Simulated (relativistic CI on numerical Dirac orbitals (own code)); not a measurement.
# Level scheme of Bh VII

Method of calculation: Dirac-Coulomb-Breit CI, separate exchange-only KLI orbitals for each configuration, a model potential for QED, unscaled Slater integrals (own radial code, finite nucleus).

Configuration list (outside the closed core [Xe] 4f14 5d10 6s2): 5f14 6p6 6d, 5f14 6p6 7s, 5f14 6p6 6f, 5f14 6p6 7p, 5f14 6p5 6d2, 5f14 6p6 6g, 5f14 6p6 7d, 5f14 6p6 8s, 5f14 6p6 8p, 5f13 6p6 6d2, 5f14 6p6 5g, 5f14 6p6 7f, 5f13 6p6 6d 7s, 5f13 6p6 6d 5g. Double excitations out of closed p, d and f shells are left out; levels of such configurations are missing from the list, as are those of other unlisted configurations, and high levels can miss mixing partners.

The lowest level is 5f14 6p6 6d 2D_3/2, with 100 % of that term; Hund's rules for 5f14 6p6 6d give 2D with J = 3/2, in agreement.

| No. | Configuration | Term | J | E (cm⁻¹) | % | jj configuration (%) |
| --- | --- | --- | --- | --- | --- | --- |
| 1 | 5f14 6p6 6d | 2D | 3/2 | 0 | 100 | 6d3/2 (100) |
| 2 | 5f14 6p6 6d | 2D | 5/2 | 18630 | 100 | 6d5/2 (100) |
| 3 | 5f14 6p6 7s | 2S | 1/2 | 57465 | 100 | 7s (100) |
| 4 | 5f14 6p6 7p | 2P° | 1/2 | 131857 | 99 | 7p1/2 (99) |
| 5 | 5f14 6p6 7p | 2P° | 3/2 | 184851 | 100 | 7p3/2 (100) |
| 6 | 5f14 6p6 6f | 2F° | 5/2 | 265221 | 93 | 6f5/2 (93) |
| 7 | 5f14 6p6 6f | 2F° | 7/2 | 267655 | 94 | 6f7/2 (94) |
| 8 | 5f14 6p6 7d | 2D | 3/2 | 283950 | 100 | 7d3/2 (100) |
| 9 | 6p5 6d2(3F) | 4D° | 1/2 | 285530 | 89 | 6p3/2^3 6d3/2^2 (80) |
| 10 | 6p5 6d2(3F) | 4D° | 3/2 | 285919 | 44 | 6p3/2^3 6d3/2^2 (74) |
| 11 | 5f13 6d2(3F) | 4F° | 7/2 | 288167 | 32 | 5f7/2^7 6d3/2^2 (84) |
| 12 | 5f13 6d2(3F) | 4D° | 5/2 | 289058 | 31 | 5f7/2^7 6d3/2^2 (75) |
| 13 | 5f13 6d2(3F) | 4P° | 3/2 | 289770 | 29 | 5f7/2^7 6d3/2^2 (65) |
| 14 | 5f14 6p6 7d | 2D | 5/2 | 290917 | 100 | 7d5/2 (100) |
| 15 | 5f14 6p6 8s | 2S | 1/2 | 293008 | 100 | 8s (100) |
| 16 | 6p5 6d2(3F) | 4F° | 5/2 | 293374 | 37 | 6p3/2^3 6d3/2^2 (75) |
| 17 | 5f13 6d2(3F) | 2I° | 11/2 | 294280 | 40 | 5f7/2^7 6d3/2^2 (94) |
| 18 | 5f13 6d2(3F) | 4H° | 9/2 | 295033 | 26 | 5f7/2^7 6d3/2^2 (92) |
| 19 | 6p5 6d2(3F) | 4D° | 5/2 | 299902 | 28 | 6p3/2^3 6d3/2 6d5/2 (64) |
| 20 | 6p5 6d2(3F) | 4G° | 7/2 | 300493 | 30 | 6p3/2^3 6d3/2^2 (78) |
| 21 | 5f13 6d2(3P) | 4F° | 9/2 | 303425 | 44 | 5f7/2^7 6d3/2 6d5/2 (59) |
| 22 | 5f13 6d2(3F) | 4P° | 1/2 | 304689 | 30 | 5f7/2^7 6d3/2 6d5/2 (80) |
| 23 | 6p5 6d2(3P) | 4D° | 7/2 | 305503 | 40 | 6p3/2^3 6d3/2 6d5/2 (57) |
| 24 | 5f13 6d2(3F) | 4F° | 3/2 | 308216 | 25 | 5f7/2^7 6d3/2 6d5/2 (68) |
| 25 | 6p5 6d2(3F) | 2F° | 5/2 | 309944 | 21 | 5f7/2^7 6d3/2 6d5/2 (43) |
| 26 | 6p5 6d2(3F) | 4G° | 11/2 | 309984 | 39 | 5f7/2^7 6d3/2 6d5/2 (45) |
| 27 | 5f13 6d2(3F) | 2G° | 7/2 | 310357 | 33 | 5f7/2^7 6d3/2 6d5/2 (78) |
| 28 | 5f13 6d2(1G) | 2P° | 3/2 | 310582 | 30 | 5f7/2^7 6d3/2 6d5/2 (49) |
| 29 | 5f13 6d2(3F) | 4I° | 13/2 | 310689 | 66 | 5f7/2^7 6d3/2 6d5/2 (100) |
| 30 | 6p5 6d2(3F) | 4G° | 9/2 | 311499 | 36 | 6p3/2^3 6d3/2 6d5/2 (51) |

Energies count from the lowest computed level; ° marks odd parity. Percentages are summed over parent terms; the parents shown are those of the largest component, closed shells are left out there. Filled j subshells are mostly left out of the jj labels.

The mean weight of the leading LS term, summed over parents, in these 30 levels is 58 %, and that of the leading jj configuration (from the same eigenvectors) 80 %, so jj coupling describes them better and the LS labels are nominal.

At this charge configurations can still be misplaced by up to about 7 % of their energy. Levels and lines within the n = 5 or 6 shells can be off by up to 10 % or somewhat more, and those that change n by about 2 %, since core polarisation is missing. Levels that differ in their count of f electrons can be misplaced by several ten thousand cm⁻¹, since the correlation energy of f electrons is missing or only estimated; rates across such gaps can be off by orders of magnitude.

LS names give the leading component of a level, which can be under half, so a name can repeat, a term be missing and a line seem to break the LS rules.

Cost: the run behind this took 3.5 s on one thread of AMD EPYC 7R43 (Zen 3). The host was shared with other jobs.
